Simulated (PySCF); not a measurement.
H3AlF3N, singlet, at a GFN2-xTB geometry (such geometries of metal compounds can be far from the true shape). Base run: PySCF with CCSD(T)/cc-pVDZ.

PySCF was given this input:
```python
from pyscf import gto, scf, cc

mol = gto.Mole()
mol.atom = '''
    Al   -0.026197    0.177830    0.228394
    F     1.549978    0.207382    0.708262
    F    -1.082665   -0.714761    1.124290
    F    -0.614344    1.505457   -0.550686
    N     0.156825   -1.064565   -1.367257
    H    -0.733242   -1.152558   -1.850670
    H     0.453384   -1.988454   -1.063724
    H     0.845918   -0.701531   -2.020715
'''
mol.basis = 'cc-pvdz'
mol.charge = 0
mol.spin = 0
mol.verbose = 4
mol.max_memory = 1800
mol.build()

mf = scf.RHF(mol)
mf.kernel()

mycc = cc.CCSD(mf, frozen=9)
mycc.kernel()
et = mycc.ccsd_t()
print('E(CCSD(T)) = %.10f' % (mycc.e_tot + et))
```

Variants of this job, named by their change:

```tsv
change	ΔE vs base (mEh)	MP2 correlation (Eh)	CC correlation without the perturbative part (Eh)	basis functions
base	0.000	-0.80831	-0.82715	89
method = ccsd	12.633	-0.80831	-0.82715	89
method = cisd	125.2	-	-	89
method = mp2	31.472	-0.80831	-	89
```
